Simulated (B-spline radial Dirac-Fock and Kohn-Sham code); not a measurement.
Cf: photoemission with 2120 eV photons

System: the Cf atom, 1s2 2s2 2p6 3s2 3p6 3d10 4s2 4p6 4d10 4f14 5s2 5p6 5d10 5f10 6s2 6p6 7s2.

These are calculated numbers from a radial atomic solver; the model is a relativistic central-field model (Hartree-Slater potential of the initial state, Latter tail, multipole expansion of the photon field, Dirac-Fock thresholds). The asymmetry parameter β is from the dipole term alone. Kinetic energies are from the vacuum level. Open shells are spread statistically over j, without multiplet splitting.

The last column is dσ/dΩ = σ/(4π) · [1 − (β/2) P₂(cos θ)] at θ = 0° from the beam of unpolarised light.

```
subshell  electrons  binding (eV)  kinetic (eV)  σ (kb)     β  dσ/dΩ (kb/sr)
      4s          2        1825.2         294.8    18.0  1.30          0.502
   4p1/2          2        1634.2         485.8    16.1  0.67          0.850
   4p3/2          4        1301.1         818.9    76.1  0.95           3.17
   4d3/2          4        1000.2        1119.8     108  0.80           5.17
   4d5/2          6         940.4        1179.6     160  1.09           5.76
   4f5/2          6         542.4        1577.6     156  0.99           6.26
   4f7/2          8         526.6        1593.4     197  1.01           7.79
      5s          2         426.0        1694.0    6.69  1.52          0.129
   5p1/2          2         346.7        1773.3    6.31  1.43          0.143
   5p3/2          4         263.6        1856.4    21.4  1.35          0.555
   5d3/2          4         145.5        1974.5    23.2  1.16          0.779
   5d5/2          6         133.0        1987.0    33.2  1.36          0.846
   5f5/2       4.29          7.73        2112.3    10.8  1.12          0.378
   5f7/2       5.71          5.99        2114.0    13.2  1.12          0.463
      6s          2         64.12        2055.9    1.45  1.56         0.0256
   6p1/2          2         38.67        2081.3    1.17  1.51         0.0228
   6p3/2          4         25.27        2094.7    3.23  1.40         0.0765
      7s          2          5.19        2114.8   0.113  1.56        0.00198
```

Branching ratios of the spin-orbit partners (statistical value in brackets): 4p 4.74 (2.00), 4d 1.48 (1.50), 4f 1.26 (1.33), 5p 3.40 (2.00), 5d 1.43 (1.50), 5f 1.22 (1.33), 6p 2.76 (2.00).

Run: 12 s of CPU time on 1 thread of Neoverse-N1 (shared host), peak memory 0.52 GiB.
